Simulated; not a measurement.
The numbers below are computed, except where a source is named.
Eu21+, 42 electrons, occupied as [Ar] 3d10 4p6 4d6 5s2 (not the ground configuration).

Code: a radial shooting solver on a logarithmic mesh with Libxc functionals. Model: Dirac Kohn-Sham, PBE, spin-unpolarised, spherical densities, finite nucleus; open shells are shared between the two j in proportion to 2j + 1; Fermi nuclear charge, rms radius 5.1115 fm.

Energy parts (Ry):
total: -21280.7101
kinetic: 23165.1982
electron-nucleus: -50289.4688
Hartree: 6281.0171
exchange-correlation: -437.4565

Orbitals (lengths in bohr, moments of r in powers of bohr; <r^-3> diverges for s and p1/2; r(max) is where P^2 peaks):
[
 {"orbital": "1s1/2", "occ.": "2", "eigenvalue (Ry)": "-3597.647", "<r>": "0.02232", "<r^4>": "1.226e-06", "<r^-3>": "-", "r(max)": "0.01420"},
 {"orbital": "2s1/2", "occ.": "2", "eigenvalue (Ry)": "-629.2760", "<r>": "0.09457", "<r^4>": "0.0001952", "<r^-3>": "-", "r(max)": "0.08071"},
 {"orbital": "2p1/2", "occ.": "2", "eigenvalue (Ry)": "-599.4605", "<r>": "0.07905", "<r^4>": "0.0001210", "<r^-3>": "-", "r(max)": "0.06106"},
 {"orbital": "2p3/2", "occ.": "4", "eigenvalue (Ry)": "-551.8082", "<r>": "0.08577", "<r^4>": "0.0001575", "<r^-3>": "9391", "r(max)": "0.06679"},
 {"orbital": "3s1/2", "occ.": "2", "eigenvalue (Ry)": "-173.6926", "<r>": "0.2480", "<r^4>": "0.007460", "<r^-3>": "-", "r(max)": "0.2286"},
 {"orbital": "3p1/2", "occ.": "2", "eigenvalue (Ry)": "-160.8638", "<r>": "0.2375", "<r^4>": "0.006778", "<r^-3>": "-", "r(max)": "0.2157"},
 {"orbital": "3p3/2", "occ.": "4", "eigenvalue (Ry)": "-151.0394", "<r>": "0.2501", "<r^4>": "0.008216", "<r^-3>": "2000", "r(max)": "0.2277"},
 {"orbital": "3d3/2", "occ.": "4", "eigenvalue (Ry)": "-128.9331", "<r>": "0.2218", "<r^4>": "0.005917", "<r^-3>": "335.1", "r(max)": "0.1811"},
 {"orbital": "3d5/2", "occ.": "6", "eigenvalue (Ry)": "-126.7883", "<r>": "0.2257", "<r^4>": "0.006277", "<r^-3>": "299.2", "r(max)": "0.1845"},
 {"orbital": "4s1/2", "occ.": "0", "eigenvalue (Ry)": "-66.45880", "<r>": "0.5310", "<r^4>": "0.1413", "<r^-3>": "-", "r(max)": "0.5106"},
 {"orbital": "4p1/2", "occ.": "2", "eigenvalue (Ry)": "-61.30091", "<r>": "0.5352", "<r^4>": "0.1504", "<r^-3>": "-", "r(max)": "0.5116"},
 {"orbital": "4p3/2", "occ.": "4", "eigenvalue (Ry)": "-58.68227", "<r>": "0.5565", "<r^4>": "0.1748", "<r^-3>": "540.5", "r(max)": "0.5332"},
 {"orbital": "4d3/2", "occ.": "2.4", "eigenvalue (Ry)": "-50.11278", "<r>": "0.5612", "<r^4>": "0.1932", "<r^-3>": "84.43", "r(max)": "0.5279"},
 {"orbital": "4d5/2", "occ.": "3.6", "eigenvalue (Ry)": "-49.57857", "<r>": "0.5675", "<r^4>": "0.2014", "<r^-3>": "75.10", "r(max)": "0.5342"},
 {"orbital": "5s1/2", "occ.": "2", "eigenvalue (Ry)": "-33.73248", "<r>": "0.9782", "<r^4>": "1.529", "<r^-3>": "-", "r(max)": "0.9798"},
 {"orbital": "5p1/2", "occ.": "0", "eigenvalue (Ry)": "-31.52788", "<r>": "1.004", "<r^4>": "1.719", "<r^-3>": "-", "r(max)": "1.005"},
 {"orbital": "5p3/2", "occ.": "0", "eigenvalue (Ry)": "-30.59252", "<r>": "1.034", "<r^4>": "1.931", "<r^-3>": "194.9", "r(max)": "1.038"}
]

The highest occupied level is 5s1/2 at -458.95 eV. The configuration is held as typed, so some empty levels lie below it. Summed over all electrons, <r^2> = 7.596 bohr^2, which gives a Langevin (diamagnetic) susceptibility term of -6.02 x 10^-6 cm^3/mol.

Timing: the calculation behind this needed 0.15 s on one thread of Intel Xeon Platinum 8259CL. The host was shared with other jobs, which can slow a run.
